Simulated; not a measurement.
Candidate structures and what became of them. H8O3Si3, drawn as O[SiH2]O[SiH2]O[SiH3]. Multiplicity 1 throughout.

Atoms are numbered as in this geometry, which each start damages in one way:

```xyz
14

O      2.5312     1.7091    -0.3747
Si     2.5448     0.0436     0.0448
O      1.2625    -0.7782    -0.7587
Si    -0.1938    -0.2563    -0.0045
O     -1.5262    -1.0285    -0.7711
Si    -2.9328    -0.4540     0.0357
H      2.6016     1.7184    -1.3624
H      2.4364    -0.1053     1.5059
H      3.8244    -0.5445    -0.3781
H     -0.3255     1.2051    -0.1422
H     -0.1674    -0.6215     1.4230
H     -2.8901    -0.8189     1.4611
H     -4.1198    -1.0756    -0.5693
H     -3.0454     1.0065    -0.1097
```
Charge 0, spin multiplicity 1.

Method: PBE0/def2-TZVP, restricted.

|  | start | first stationary point | final structure | point group | ΔE (kcal/mol) |
|---|---|---|---|---|---|
| A | H14 moved onto O1 | very flat minimum | complex of H6O3Si3 + H2 (closest contact H···H 2.2 Å), O[SiH2]O[Si@@H]1O[SiH2]1.[H][H] | C1 | 53.8 |
| B | all coordinates scaled by 1.20 | very flat minimum | same bonds | C1 | 0.0 |
| C | positions of O1 and Si6 exchanged | very flat minimum | complex of H6O2Si3 + H2O (closest contact O···H 1.8 Å) | C1 | 86.3 |
| D | bond O1-H7 stretched by 0.9 A | very flat minimum | same bonds | C1 | 0.1 |
| E | every atom displaced at random, sigma 0.10 A | very flat minimum | same bonds | C1 | 0.0 |
| F | all coordinates scaled by 0.85 | very flat minimum | same bonds | C1 | 0.0 |
| G | all coordinates scaled by 1.40 | very flat minimum | same bonds | C1 | 0.0 |

ΔE is the electronic energy of the final structure above the lowest one found. Bonds are judged by distance (1.2 times the sum of covalent radii, 1.32 for bridging hydrogen, 1.5 where pieces are held stiffly; atoms across a flat four-ring of two O, N, S or halogen bridges, and doubly bridged s-block atoms, are not joined). A few starts can't show that the lowest structure is among them.
A, C: Distances between the pieces and their soft modes are only loosely converged.
